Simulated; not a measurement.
CH8SSi2, singlet: at a first-order saddle point.

in.yaml

```yaml
crystal:
  periodic: [false, false, false]
  atoms:
    - {symbol: Si, position_ang: [-0.018356, -0.174414, -0.983263]}
    - {symbol: C, position_ang: [0.844770, 1.310742, 0.231757]}
    - {symbol: S, position_ang: [1.693038, -0.939065, -1.768299]}
    - {symbol: H, position_ang: [1.484521, 0.464663, -0.604568]}
    - {symbol: H, position_ang: [-0.906364, 0.684575, -1.819206]}
    - {symbol: Si, position_ang: [-1.230849, -1.353822, 0.639239]}
    - {symbol: H, position_ang: [0.952245, 0.940754, 1.248938]}
    - {symbol: H, position_ang: [-0.052351, 1.928318, 0.123209]}
    - {symbol: H, position_ang: [1.679588, 1.980795, -0.007813]}
    - {symbol: H, position_ang: [-2.281243, -0.499924, 1.261131]}
    - {symbol: H, position_ang: [-0.289875, -1.818227, 1.691463]}
    - {symbol: H, position_ang: [-1.875125, -2.524194, -0.012588]}
basis:
  gaussian: {orbitals: STO-3G}
hamiltonian: {xc: hf}
```

Command:

```bash
dft run in.yaml --threads 4 --pin off --events-out ev --progress --plain --max-ram 9574MiB
```

Output of the program:

```
Functional definition: HF
  name "HF"
  cite "Fock, Z. Phys. 61, 126 (1930) doi:10.1007/BF01340294"
  parent pbe
  exchange = exact_x
  correlation = 0
467 factors; integrals over basis functions are off by at most 4.5e-5 eV
mean field evaluation 1: about -27377.8981 eV, gradient 2.7e1 eV
mean field evaluation 2: about -27377.9901 eV, gradient 2.7e1 eV
mean field evaluation 4: about -27381.7103 eV, gradient 2.1e0 eV
mean field evaluation 8: about -27381.7423 eV, gradient 4.1e-2 eV
mean field -27381.74236122 eV, -1006.2604717634 hartree, gradient 2.2e-5 eV, S^2 0.000000; 0 other end points of the search recorded, 0 dependent functions left out
reference -27381.74236122 eV, -1006.2604717634 hartree; 29, 29 occupied and 11, 11 virtual orbitals, 467 factors
Total energy: -27381.74236122 eV, -1006.2604717634 hartree
```

The run took about 0.1 s on 4 CPU threads of an Arm Neoverse V2 (shared host).
